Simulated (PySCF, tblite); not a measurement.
Isomers of C6H14N (doublet state). Computed values, GFN2-xTB/tblite, gas phase, harmonic and unscaled. Against measured fundamentals such values can be off by several per cent, at times by over 20. One conformer each. Open shells enter through the occupations alone, without spin polarisation, and single modes of such species can be off by tens of per cent.

Electronic energies: B3LYP/pcH-1 single points on the GFN2-xTB geometries (PySCF, gas phase).

```
                   SMILES  electronic energy, lowest = 0 (kJ/mol)
        [CH2][C@H](C)NCCC                                    51.0
[CH2][C@@H](CC)[C@@H](C)N                                    39.9
             C[CH]CNC(C)C                                    48.5
      [CH2][C@@](C)(CC)CN                                    46.6
           CCC(C)(C)[CH]N                                     0.0
```

Problem. How do GFN2-xTB zero-point energies change the relative energies?

Solution. 
```
                   SMILES  ZPE (kJ/mol)  of it from modes above 1550 cm⁻¹  electronic (kJ/mol)  with ZPE, lowest = 0 (kJ/mol)  lowest mode (cm⁻¹)  rings
           CCC(C)(C)[CH]N         496.4                             258.1                  0.0                            0.0                  60      0
[CH2][C@@H](CC)[C@@H](C)N         492.8                             267.1                 39.9                           36.3                  76      0
      [CH2][C@@](C)(CC)CN         492.5                             257.4                 46.6                           42.7                  95      0
             C[CH]CNC(C)C         492.0                             252.2                 48.5                           44.2                  34      0
        [CH2][C@H](C)NCCC         491.2                             252.9                 51.0                           45.9                  62      0
```

The zero-point energies span 5.2 kJ/mol, from `[CH2][C@H](C)NCCC` to `CCC(C)(C)[CH]N`. The order is unchanged.

Problem. And how do the electronic energies of GFN2-xTB itself compare?

Solution. `CCC(C)(C)[CH]N` 0.0; `[CH2][C@@H](CC)[C@@H](C)N` 51.7; `[CH2][C@@](C)(CC)CN` 59.6; `C[CH]CNC(C)C` 24.6; `[CH2][C@H](C)NCCC` 55.1 kJ/mol, lowest = 0. Against the energies above, taken from the same isomer `CCC(C)(C)[CH]N`, the largest difference is 23.9 kJ/mol.

Problem. What do entropy and thermal enthalpy add at 298.15 K and 1 bar (rigid rotor, harmonic oscillator, one conformer each)?

Solution. 
```
                   SMILES  point group  symmetry number  S (J/(mol K))  H − H(0) (kJ/mol)  ZPE + H − H(0) − TS (kJ/mol)
           CCC(C)(C)[CH]N           C1                1          395.8              28.07                         406.4
[CH2][C@@H](CC)[C@@H](C)N           C1                1          402.6              28.79                         401.5
      [CH2][C@@](C)(CC)CN           C1                1          396.4              28.54                         402.9
             C[CH]CNC(C)C           C1                1          412.4              28.72                         397.8
        [CH2][C@H](C)NCCC           C1                1          408.9              28.80                         398.1
```

S holds R ln(2S + 1) for the spin.

Wall times with 21 atoms in the input: PySCF (5 runs), 48 to 92 s each. They ran on one thread of various AMD EPYC, Arm Neoverse and Intel Xeon processors. Each time covers all that its run computed. The hosts were shared with other jobs, which can slow a run.
